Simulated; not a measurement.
The gradient vanishes at this geometry of SiH(OH)3.

```xyz
8

Si    -0.1695     0.0000     0.3383
H     -0.2318     0.0000     1.8100
O      1.3689     0.0000    -0.2425
H      2.0947     0.0000     0.3806
O     -0.9219     1.3572    -0.1688
H     -0.6093     1.7705    -0.9744
O     -0.9219    -1.3572    -0.1688
H     -0.6093    -1.7705    -0.9744
```
Charge 0, spin multiplicity 1.

Task: Minimum or saddle, according to PBE0/def2-TZVP, restricted?

Result: Saddle of order 2, 258i, 124i cm⁻¹. Modes (cm⁻¹): 258i, 124i, 205, 295, 334, 379 (the lowest ones). The lowest imaginary mode moves mainly H4, H6, H8. Stepping along it and relaxing lowers the energy by 2.01 kcal/mol: the bonds are kept, in a shape that is tetrahedral (that point against this one: another conformation, H–O–Si–O torsions 25/45/67/72/148/174° against 26/95/119°), and the point group is then C1 (minimum).
